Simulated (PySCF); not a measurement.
# Broadened absorption spectrum of C4H7ClSi

C4H7ClSi.
InChI=1S/C4H7ClSi/c5-4-2-1-3-6-4/h1-2,4H,3,6H2/t4-/m1/s1

Level of theory: TDDFT CAM-B3LYP/def2-SVPD, vertical, gas phase, core orbitals frozen in the response (PySCF 2.14.0, density-fitted response routines). Geometry: GFN2-xTB; no solvent, vibrations or thermal averaging.

Each state is given a Gaussian of 0.25 eV full width at half maximum, with ε(max) = 2.175×10⁸ f / Δν̃ (Δν̃ the width in cm⁻¹). The width is an assumption, not a result. The curve ends short of the highest state used, and states not computed would add to its high-energy end.

E (eV), ε (L mol⁻¹ cm⁻¹) and a bar:
```
     5.78          2 
     5.82          7 
     5.85         16 
     5.89         45 
     5.92         88 
     5.96        189 
     5.99        306 #
     6.03        513 #
     6.06        689 #
     6.10        903 ##
     6.13       1007 ##
     6.17       1033 ##
     6.21        934 ##
     6.24        820 ##
     6.28        725 #
     6.31        803 ##
     6.35       1307 ###
     6.38       2136 ####
     6.42       4021 ########
     6.45       6027 ############
     6.49       9209 ###################
     6.52      11559 ########################
     6.56      13864 #############################
     6.59      14534 ##############################
     6.63      13825 #############################
     6.67      11739 ########################
     6.70       9824 ####################
     6.74       7520 ################
     6.77       6259 #############
     6.81       5252 ###########
     6.84       4907 ##########
     6.88       4868 ##########
     6.91       5151 ###########
     6.95       5988 ############
     6.98       6919 ##############
     7.02       8281 #################
```

Question: Locate the maxima and give the states behind the curve.

Answer: 201 nm (6.16 eV), ε about 1000, made up of S1 (100%); 188 nm (6.59 eV), ε about 15000, made up of S2 (98%) (ε in L mol⁻¹ cm⁻¹; maxima over ε = 5, shares over 10%). At its high-energy end, 7.02 eV, the curve is still rising (ε about 8300, from S4). The states used: S1 6.16 eV (f 0.0096); S2 6.59 eV (f 0.133); S3 6.84 eV (f 0.032); S4 7.09 eV (f 0.084); S5 7.27 eV (f 0.0068); S6 7.42 eV (f 0.0004); S7 7.59 eV (f 0.0063); S8 7.62 eV (f 0.046).

Question: Coming from long wavelengths, where does ε first pass 100 L mol⁻¹ cm⁻¹?

Answer: At about 209 nm (5.93 eV), 0.23 eV below S1.

Question: On this curve, what absorbance would a 10⁻⁴ mol/L sample give at 193 nm over a 1 cm path?

Answer: 193 nm is 6.424 eV, where ε is about 4300 L mol⁻¹ cm⁻¹, so A = ε c l ≈ 0.43 (Beer–Lambert, with the gas-phase spectrum and the assumed width).

Question: What would ε be at 6.59 eV, the highest of these maxima, with half the width (0.125 eV)?

Answer: About 28600 L mol⁻¹ cm⁻¹ against 14500, a factor of about 1.97; a lone state at its own centre would give exactly 2.

The TDDFT CAM-B3LYP/def2-SVPD run behind this (13 atoms in its input) took 82 s of wall time on one thread of Intel Xeon at 2.5 GHz, with a peak memory of 0.83 GiB. The host was shared, so the time is rough.
